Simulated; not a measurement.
```yaml
crystal:
  periodic: [false, false, false]
  atoms:
    - {symbol: O, position_ang: [-0.217461, -1.975024, 0.371682]}
    - {symbol: C, position_ang: [-0.273792, -0.390097, -0.273604]}
    - {symbol: F, position_ang: [-0.984122, -0.430778, -1.854022]}
    - {symbol: C, position_ang: [-1.402618, 0.626355, 0.855260]}
    - {symbol: F, position_ang: [-1.408000, 2.270099, 0.351527]}
    - {symbol: C, position_ang: [1.457270, 0.368630, -0.460697]}
    - {symbol: F, position_ang: [2.484599, -0.805560, -1.202742]}
    - {symbol: H, position_ang: [0.675100, -2.569563, -0.180611]}
    - {symbol: H, position_ang: [-0.952649, 0.559391, 2.142616]}
    - {symbol: H, position_ang: [-2.670422, 0.126448, 0.775621]}
    - {symbol: H, position_ang: [1.413451, 1.478749, -1.248661]}
    - {symbol: H, position_ang: [1.974895, 0.672477, 0.766257]}
basis:
  gaussian: {orbitals: aug-cc-pVTZ}
total_charge: 1
magnetization: {spin_polarized: true, initial_magnetization: 1}
hamiltonian: {xc: {name: PBE1PBE}}
output: {forces: true}
```

```sh
$ dft run in.yaml --threads 2 --pin off --events-out ev --progress --plain --max-ram 32768MiB --backend cuda --devices 0, --max-vram 18GiB
```

It prints (some lines left out):

```
Error: YAML parse error: error: line 20 column 19: hamiltonian.xc: no functional is named "PBE1PBE"; the names, which are not case-sensitive, are SVWN5, SPW92, PBE, PBE0, PBEsol, revPBE, revPBE0, RPBE, rPW86-PBE, HSE06, wPBEh, LC-wPBE, HISS, HF, BLYP, B3LYP, B3LYP5, BHLYP, CAM-B3LYP, r2SCAN, r2SCANh, r2SCAN0, r2SCAN50, B97, wB97, wB97X, wB97X-V, B97M-V, wB97M-V, B2PLYP, B2GP-PLYP, PBE0-DH, PBE-QIDH
18 | total_charge: 1
19 | magnetization: {spin_polarized: true, initial_magnetization: 1}
20 | hamiltonian: {xc: {name: PBE1PBE}}
21 | output: {forces: true}
```

In this input the method's name isn't one that the program takes here. The program refused the input.
